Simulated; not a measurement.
`[SiH3]C[O][SnH3]` + `B[SiH](O)[SiH3]` → `B[SiH]([SiH3])O[SiH3]` + `C[O][SnH3]`  (ligand exchange at the Si–C bond)

Gas-phase electronic energies from the program, PBE0-D4/def2-TZVP geometries. CCSD(T)/CBS adds triple-zeta CCSD(T) − MP2 to the extrapolated MP2 energy (def2 sets, frozen cores). Functionals use def2-TZVPP. B3LYP here is the variant with VWN-RPA as its local correlation; programs differ in this. def2 core potentials past Kr. For Sn outer-core shells are correlated without core-valence functions, which leaves a few kJ/mol of doubt a bond. Each species was taken in one conformer, which may not be the lowest.

Q: Is it downhill or uphill in electronic energy at CCSD(T)/CBS, and by how much? (Estimate.)

A: the program gave: Downhill: ΔE = -118.2 kJ/mol.

Q: What do these levels give: r2SCAN-D4, PBE0-D4, B3LYP-D4, ωB97M-V, B2PLYP, B3LYP, HF/def2-TZVPP, CCSD(T)/def2-TZVPP, HF/def2-QZVPP, MP2/def2-QZVPP, HF/CBS(def2), MP2/CBS(def2)? (An estimate is asked.)

A: The calculation gave: r2SCAN-D4 -115.4, PBE0-D4 -109.9, B3LYP-D4 -120.2, ωB97M-V -115.8, B2PLYP -120.5, B3LYP -118.1, HF/def2-TZVPP -140.6, CCSD(T)/def2-TZVPP -118.5, HF/def2-QZVPP -142.6, MP2/def2-QZVPP -121.3, HF/CBS(def2) -142.8, MP2/CBS(def2) -120.5 kJ/mol.

Largest T1 diagnostic among the species: 0.014.

From PBE to PBE0 (25 % exact exchange), in def2-TZVPP and without D4, ΔE moves by −7.9 kJ/mol. In def2-TZVPP, CCSD(T) changes the Hartree–Fock value by +22.2 kJ/mol (the triples alone add +3.2 kJ/mol) and MP2 changes it by +19.8 kJ/mol.

Wall-clock times of runs on species here (9 to 14 atoms): PBE0-D4/def2-TZVPP single point (4 runs), 2.5 to 5.5 s each; CCSD(T)/def2-TZVPP single point (4 runs), 66 s to 11 min each. They ran on 2 to 4 threads of various Arm Neoverse and Intel Xeon processors (where recorded). Some hosts were shared with other jobs. The program was a development build.
